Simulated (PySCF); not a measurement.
C6H7N.
Numbering: `[CH3:1][c:2]1[cH:3][cH:4][cH:5][n:6][cH:7]1` (hydrogens: H8, H9, H10 on C1; H11 on C3; H12 on C4; H13 on C5; H14 on C7)

Computed with PySCF at wB97X-D/pcSseg-2, non-relativistic, on one gas-phase PBE0-D3(BJ)/def2-TZVP geometry that isn't relaxed in the solvent. The solvent is an IEF-PCM continuum (Bondi radii, 1.10 Å for H, scaled by 1.2). Specific hydrogen bonds and non-electrostatic terms are outside this model.

Gas phase at wB97X-D/pcSseg-2: HOMO -9.10 eV, LUMO 0.96 eV, dipole 2.55 D.

What does the continuum do to the energy, the frontier levels and the dipole at wB97X-D/pcSseg-2 in chloroform?

| solvent | ε | E(solvent) − E(gas) (kcal/mol) | polarisation term (kcal/mol) | distortion of the solute (kcal/mol) | HOMO (eV) | LUMO (eV) | dipole (D) |
| --- | --- | --- | --- | --- | --- | --- | --- |
| chloroform | 4.711 | -3.51 | -4.06 | 0.55 | -9.08 | 0.95 | 3.27 |

Polarisation term: ½ Σ q·V over the induced surface charges. Distortion: the rise of the solute's own energy as its density leaves the gas-phase optimum.

Which radius a makes the point-dipole formula ΔE = −[(ε − 1)/(2ε + 1)]·μ²/a³ give the value in chloroform, with the gas-phase dipole?

μ = 1.004 au and |ΔE| = 0.00560 Eh give a = 2.12 Å; the farthest nucleus lies 3.25 Å from the centroid of the nuclei, so such a sphere wouldn't even hold the nuclei. The formula assumes a rigid point dipole at the centre of a sphere.

On one thread of an Intel Xeon 6975P-C, on a shared host, this took 52 s wall and 1.7 GiB of memory at its peak. This is the whole shielding run at wB97X-D/pcSseg-2 in chloroform, SCF included.

Note: wB97X-D ran without an empirical dispersion term, which enters the total energy and its gradient alone.
